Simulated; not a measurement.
Reactions of C3H9AlO, SMILES `C[CH]([AlH2])CO`.

Gas-phase electronic energies from the program, PBE0-D4/def2-TZVP geometries. CCSD(T)/CBS is the MP2 limit (def2-TZVPP, def2-QZVPP) plus CCSD(T) − MP2 in def2-TZVPP, frozen cores. This one scheme is used for every species. DFT in def2-TZVPP. Each species was taken in one conformer, which may not be the lowest.

| reaction | PBE-D4 (kJ/mol) | B2PLYP (kJ/mol) | CCSD(T)/CBS(def2) (kJ/mol) |
| --- | --- | --- | --- |
| `C[CH]([AlH2])CO` + `NCF` → `FC[NH][AlH2]` + `CCCO` | -106 | -119 | -114 |
| `C[CH]([AlH2])CO` + `OB[SiH3]` → `OCOB[SiH3]` + `C[CH2][AlH2]` | 11 | 11 | 16 |
| `C[CH]([AlH2])CO` + H–F → `C[CH](F)[AlH2]` + CH₃OH | 55 | 52 | 69 |
| `C[CH]([AlH2])CO` + `C=C(N)[SiH3]` → `C=C([SiH3])[NH][AlH2]` + `CCCO` | -116 | -125 | -123 |
| `C[CH]([AlH2])CO` + `O[SiH2]O` → `O[SiH2][O][AlH2]` + `CCCO` | -169 | -191 | -184 |
| `C[CH]([AlH2])CO` + `N[SiH](N)[SiH3]` → `N[Si](N)([AlH2])[SiH3]` + `CCCO` | -21 | -6 | -8 |
| `C[CH]([AlH2])CO` + `BS` → `BSCO` + `C[CH2][AlH2]` | -8 | -3 | 2 |
| `C[CH]([AlH2])CO` + `OP[SiH3]` → `O[P]([AlH2])[SiH3]` + `CCCO` | -73 | -65 | -66 |

Largest T1 diagnostic: 0.015, for `BS`.

Wall times of runs on species here (2 to 14 atoms): PBE-D4/def2-TZVPP single point (20 runs), 0.2 to 4.7 s each; PBE0-D4/def2-TZVP vibrational analysis (17 runs), 1.2 s to 3.7 min each. They ran on 2 to 4 threads of various AMD EPYC, Arm Neoverse and Intel Xeon processors (where recorded). Some hosts were shared, and the program was a development build.
